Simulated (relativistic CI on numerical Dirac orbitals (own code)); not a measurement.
**Radial parameters of Mc103+**

Method of calculation: Dirac-Coulomb-Breit CI, KLI orbitals optimised for each configuration, a model potential for QED, unscaled Slater integrals (own radial code, finite nucleus).

Slater integrals F^k, G^k are unscaled and averaged over j, outside the closed core [Ne]; ζ comes from projecting the Hamiltonian with its Breit term on Σ l·s of the shell.

- 3s.3p: G^1(3s,3p) = 1.1959e+06, ζ(3p) = 1.9196e+07 cm⁻¹; <r>(3s) = 0.09584, <r^2>(3s) = 0.01067, <r>(3p) = 0.1012, <r^2>(3p) = 0.01212 (bohr units).
- 3p2: F^2(3p,3p) = 912210, ζ(3p) = 1.9203e+07 cm⁻¹; <r>(3p) = 0.1013, <r^2>(3p) = 0.01213 (bohr units).
- 3s.3d: G^2(3s,3d) = 864730, ζ(3d) = 2.0152e+06 cm⁻¹; <r>(3s) = 0.09583, <r^2>(3s) = 0.01067, <r>(3d) = 0.09411, <r^2>(3d) = 0.01023 (bohr units).

Averages of the first 10 configurations, taken without configuration mixing, which lowers the lowest level and can move excited configurations by several eV; other configurations of the list can lie among them:

| Configuration | Parity | States | Average energy above the lowest level (eV) |
| --- | --- | --- | --- |
| 3s2 | even | 1 | 5.6 |
| 3s.3p | odd | 12 | 2671.7 |
| 3p2 | even | 15 | 5381.0 |
| 3s.3d | even | 20 | 4592.1 |
| 3d2 | even | 45 | 9201.1 |
| 3p.3d | odd | 60 | 7283.1 |
| 3p.4s | odd | 12 | 12918.8 |
| 3s.4s | even | 4 | 10216.8 |
| 3d.4s | even | 20 | 14821.1 |
| 3s.4p | odd | 12 | 11309.1 |

The run behind this needed 0.84 s of wall time on one thread (processor not recorded).
